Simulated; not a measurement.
Gas-phase electronic energies from the program, PBE0-D4/def2-TZVP geometries. CBS: MP2 limit from def2 TZ/QZ plus the TZ coupled-cluster correction, frozen cores. This one scheme is used for every species. One conformer a species, not always the lowest.

Reaction (ligand exchange at a B–O bond): `OB(Cl)CCl` + H–F → `FB(Cl)CCl` + H₂O

`OB(Cl)CCl`:

```xyz
8

O     0.294   -1.500   -0.790
B    -0.494   -0.509   -0.362
Cl   -2.221   -0.602   -0.685
C     0.032    0.752    0.424
Cl    1.802    0.693    0.669
H     1.217   -1.334   -0.551
H    -0.434    0.826    1.408
H    -0.195    1.674   -0.113
```

H–F:

```xyz
2

F    -0.052   -0.394    0.231
H     0.052    0.394   -0.231
```

`FB(Cl)CCl`:

```xyz
7

F     0.728    0.588   -1.681
B     0.484   -0.230   -0.681
Cl    0.909   -1.915   -0.873
C    -0.195    0.307    0.627
Cl   -1.950    0.191    0.269
H     0.027    1.355    0.826
H    -0.003   -0.294    1.513
```

H₂O:

```xyz
3

O    -0.192    0.151    0.303
H     0.404    0.606   -0.295
H    -0.212   -0.757   -0.008
```

```csv
level,ΔE (kcal/mol)
CCSD/def2-TZVPP,2.3
MP2/def2-QZVPP,3.7
```

What does CCSD(T)/CBS give? (Best estimate.)

Computed: +3.1 kcal/mol. The listed levels differ from it by -0.8, 0.6 kcal/mol.

Largest T1 diagnostic among the species: 0.011.

In def2-TZVPP, CCSD(T) changes the Hartree–Fock value by +2.6 kcal/mol (the triples alone add +0.4 kcal/mol) and MP2 changes it by +3.4 kcal/mol. Leaving LDA and LC-ωPBE aside and taking each functional with its dispersion term where it has one, the values, not all of them listed here, spread over 1.5 kcal/mol, from B97M-V to PBE-QIDH. LDA lies +2.4 kcal/mol from PBE without D4.

CCSD(T)/CBS has its own doubt, a few kJ/mol and more with outer-core shells, so smaller differences from it don't rank the levels.

Wall times of runs on species here (2 to 8 atoms): CCSD(T)/def2-QZVPP single point (2 runs), 0.75 to 1.4 s each; PBE0-D4/def2-TZVPP single point (4 runs), 0.15 to 8.1 s each; B97M-V/def2-TZVPP single point (4 runs), 0.45 to 16 s each; PBE0-D4/def2-TZVP relaxation (4 runs), 0.76 to 53 s each; CCSD(T)/def2-TZVPP single point (4 runs), 0.25 s to 2.9 min each; PBE0-D4/def2-TZVP vibrational analysis (4 runs), 0.8 s to 3.5 min each. They ran on 2 threads of Arm Neoverse V1 (where recorded). Some hosts were shared with other jobs. The program was a development build.
